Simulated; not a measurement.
`C#C[SiH2]N` + H₂S → `C#C[SiH2]S` + NH₃  (ligand exchange at the Si–N bond)

Gas-phase electronic energies from the program, PBE0-D4/def2-TZVP geometries. CCSD(T)/CBS adds triple-zeta CCSD(T) − MP2 to the extrapolated MP2 energy (def2 sets, frozen cores). This one scheme is used for every species. Functionals use def2-TZVPP. Each species was taken in one conformer, which may not be the lowest.

`C#C[SiH2]N`:

Cartesian coordinates in Å:
```
C 1.296 -0.893 1.840
C 0.589 -0.267 1.088
Si -0.482 0.670 -0.073
N -0.619 0.003 -1.644
H 1.919 -1.444 2.506
H 0.102 2.027 -0.197
H -1.835 0.714 0.530
H -1.140 -0.849 -1.779
H 0.170 0.040 -2.271
```

H₂S:

Z-matrix (Å, degrees):
```
S
H 1 1.341
H 1 1.341 2 92.3
```

`C#C[SiH2]S`:

Cartesian coordinates in Å:
```
C 1.337 1.001 -1.667
C 0.778 0.397 -0.786
Si -0.069 -0.510 0.543
S -2.022 0.343 0.673
H 1.831 1.535 -2.446
H 0.680 -0.346 1.812
H -0.130 -1.952 0.198
H -2.406 -0.469 1.673
```

NH₃:

Cartesian coordinates in Å:
```
N -0.217 -0.169 0.061
H 0.625 -0.447 0.550
H -0.002 -0.176 -0.928
H -0.407 0.792 0.317
```

```json
{"species": "`C#C[SiH2]N`", "revPBE energy (Eh)": "-423.39220"}
{"species": "H₂S", "revPBE energy (Eh)": "-399.33360"}
{"species": "`C#C[SiH2]S`", "revPBE energy (Eh)": "-766.16297"}
{"species": "NH₃", "revPBE energy (Eh)": "-56.56749"}
```

(1) Work out ΔE.

Largest T1 diagnostic among the species: 0.012.

## Answers

(1) ΔE = (-766.16297) + (-56.56749) − (-423.39220) − (-399.33360) = -0.00466 Eh = -12.2 kJ/mol. CCSD(T)/CBS gives -5.7 kJ/mol.

At CCSD(T), def2-SVP lies +5.6 kJ/mol from the extrapolated value and def2-TZVPP +2.9 kJ/mol. In def2-TZVPP, CCSD(T) changes the Hartree–Fock value by −8.7 kJ/mol (the triples alone add −2.2 kJ/mol) and MP2 changes it by −11.6 kJ/mol.

Wall-clock times of runs on species here (3 to 9 atoms): CCSD(T)/def2-SVP single point (4 runs), 0.15 to 3.3 s each; PBE0-D4/def2-TZVPP single point (4 runs), 0.25 to 3.7 s each; PBE0-D4/def2-TZVP relaxation (4 runs), 0.6 to 31 s each; CCSD(T)/def2-TZVPP single point (4 runs), 0.3 to 66 s each; PBE0-D4/def2-TZVP vibrational analysis (4 runs), 2.9 s to 2.8 min each. They ran on 2 threads of various AMD EPYC, Arm Neoverse and Intel Xeon processors (where recorded). Some hosts were shared with other jobs. The program was a development build.
